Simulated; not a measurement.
Program: an electronic-structure code.

The input (input.yaml):

```yaml
crystal:
  periodic: [false, false, false]
  atoms:
    - { symbol: In, position_ang: [0.390227, -0.431462, 0.151976] }
    - { symbol: H, position_ang: [0.691224, 1.271398, 0.522305] }
    - { symbol: H, position_ang: [-1.09235, -0.904737, -0.687581] }
magnetization:
  spin_polarized: true
  initial_magnetization: 1
basis:
  gaussian: { orbitals: def2-SVP }
hamiltonian:
  xc: pbe0
  dispersion: d4
md:
  timestep: 0.5
  n_steps: 25
  ensemble: berendsen
  temperature: 300.0
  initial_velocities: maxwell_boltzmann
  seed: 721296
  masses: [{ species: H, mass: 2.014 }]
```

Run as:

```bash
$ dft run input.yaml --threads 1 --pin off --max-ram 2048MiB --backend cpu --events-out ev --progress --plain --runs-dir out
```

Problem. What does the program answer?

Solution. The input was rejected before any iteration.

```
Error: YAML parse error: error: line 18 column 13: unknown variant `berendsen`, expected one of nve, nve_milne, nvt_langevin, nvt_nose_hoover, npt_langevin
  --> <input>:18:13
   |
16 |   timestep: 0.5
17 |   n_steps: 25
18 |   ensemble: berendsen
   |             ^ unknown variant `berendsen`, expected one of nve, nve_milne, nvt_langevin, nvt_nose_hoover, npt_langevin
19 |   temperature: 300.0
20 |   initial_velocities: maxwell_boltzmann
```

Time and hardware: the PBE0-D4/def2-SVP dynamics run behind this (3 atoms in its input) lasted 0.02 s of wall time on one thread of Arm Neoverse V1. The host was shared, so the time is rough. The program was a development build.
